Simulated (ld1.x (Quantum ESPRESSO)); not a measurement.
## Building the RRKJ potential for Am (LDA (PZ), scalar-relativistic).

```json
{"Element": "americium (Am)", "Generator": "ld1.x (Quantum ESPRESSO) 7.5", "Type": "norm-conserving RRKJ (Kleinman–Bylander form)", "Functional": "LDA (PZ)", "Relativity": "scalar-relativistic", "Frozen core": "[Xe] 4f14 5d10", "Valence charge": "17", "Reference configuration": "5f7 6s2 6p6 6d0 7s0.5 7p0 (charge +1.5)", "Partial waves": "6s (bound): rc 2.40 bohr; 6p (bound): rc 2.50 bohr; 6d (bound, empty): rc 2.65 bohr; 5f (bound): rc 1.45 bohr", "Local potential": "all-electron potential smoothed inside 2.40 bohr (lloc = -2)", "Core correction": "Bessel-smoothed model core, default radius (core density twice the valence density)"}
```

Occupied shells without a wave of their own: 7s. They enter only through the test configuration that unscreens the potential, and ld1.x also counts them in the model core charge.

All-electron outer shells of the reference configuration (LDA (PZ), scalar-relativistic, ld1.x):

```
shell  level (eV)  outermost node (bohr)  outermost maximum (bohr)
   5p     -242.59                   0.39                      0.67
   5d     -121.06                   0.41                      0.75
   6s      -61.06                   0.73                      1.26
   6p      -32.99                   0.83                      1.52
   5f      -12.57                   0.41                      0.96
   7s      -12.15                   1.65                      3.15
   6d      -10.14                   1.00                      2.30
   7p       -7.51                   2.09                      4.19
```

(1) Estimate the cutoffs (Ry, on a coarse ladder) from which the occupation-weighted sum of valence levels, in a spherical-Bessel basis at the reference potential, stays within 10 and 1 mRy of its value at 400 Ry.

(2) What does a ghost test show?

(3) Which valence shell sets the plane-wave cutoff?

(4) Tests: 5f7 6s2 6p6 6d0 7s2 7p0; 5f7 6s2 6p6 6d0 7s1 7p0; 5f7 6s2 6p6 6d0 7s0 7p0; 5f6 6s2 6p6 6d0 7s2 7p0; 5f7 6s2 6p5 6d0 7s2 7p0; 5f6 6s2 6p6 6d0 7s0 7p0; 5f7 6s2 6p6 6d0 7s1.5 7p0. Which has the largest error in its energy relative to the reference configuration, and how large is it?

## Answers

(1) 100 Ry and 110 Ry.

(2) No extra level below or beside the all-electron valence levels (s, p, d, f tested).

(3) 5f: its level needs 100 Ry to come within 1 mRy, against 21 Ry for 6p.

(4) 5f6 6s2 6p6 6d0 7s2 7p0, with +2160 meV (all-electron minus pseudo) on -3.92 eV.

ld1.x takes every shell without a wave as core, so the model core holds the 7s electrons as well and exchange and correlation see them twice. This cancels in the reference configuration, but the file is broken for other ones, and its errors say nothing about a proper core correction.

The calculation behind this needed 3.4 s on one thread (processor not recorded).
